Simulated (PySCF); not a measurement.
# At⁺: ionisation energy

At⁺ [Xe] 4f14 5d10 6s2 6p4 [6p1/2^2 6p3/2^2, M_J = 2] → At²⁺ [Xe] 4f14 5d10 6s2 6p3 [6p1/2^2 6p3/2^1, M_J = 3/2], as a difference of total energies. Calculation: PySCF 2.14, in x2c-TZVPPall-2c; the two-component X2C-1e Hamiltonian. Correlated levels: [Kr] 4d10 4f14 frozen; the 24 highest virtual spinors dropped. "Screened" scales the spin-orbit matrix elements by Boettger's factors to mimic the two-electron term; Breit and QED terms are absent.

| method | ionisation energy (eV) | difference from reference (eV) |
| --- | --- | --- |
| GHF (spin-free) | 16.518 | -1.362 |
| GMP2 (spin-free) | 17.409 | -0.471 |
| GHF (screened spin-orbit) | 16.894 | -0.986 |
| GMP2 (screened spin-orbit) | 17.588 | -0.292 |

Reference: 17.88 ± 0.02 eV (semi-empirical (NIST evaluation); NIST Atomic Spectra Database, ionization energies).

The spin-free rows relax to the high-spin LS determinant and lack the spin-orbit shift.

Errors of the correlated levels include the incompleteness of this basis and the frozen core.

The labels give the starting determinants; with spin-orbit coupling the two ends relaxed to ⟨J²⟩ = 6.03, ⟨L²⟩ = 3.07, ⟨S²⟩ = 1.84 and ⟨J²⟩ = 3.77, ⟨L²⟩ = 1.43, ⟨S²⟩ = 2.64.
